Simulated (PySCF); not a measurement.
How methods differ on the ionisation energy of No¹⁰¹⁺

No¹⁰¹⁺ 1s1 (2S) → No¹⁰²⁺ (bare nucleus), as a difference of total energies. Calculation: PySCF 2.14, in an even-tempered Gaussian basis (16 s from 410 bohr⁻², ratio 2.2; 7 p from 620 bohr⁻², ratio 2.4; 4 d from 1900 bohr⁻², ratio 2.4; 3 f from 2800 bohr⁻², ratio 2.4; 3 g from 4200 bohr⁻², ratio 2.4); the spin-free X2C one-electron Hamiltonian (Gaussian nucleus). The calculations carry no spin-orbit coupling.

```tsv
method	ionisation energy (eV)	difference from reference (eV)
UHF	169195.9	+391.9
LDA	169053.8	+249.8
PBE	169253.7	+449.7
PBE0	169239.2	+435.2
r2SCAN	169238.9	+434.9
BLYP	169267.9	+463.9
```

Reference: 168804 ± 7 eV (theoretical estimate listed by NIST; NIST Atomic Spectra Database, ionization energies).

For one electron Hartree-Fock is exact for this Hamiltonian up to the basis; QED and nuclear recoil make up the gap, and the density functionals add self-interaction.
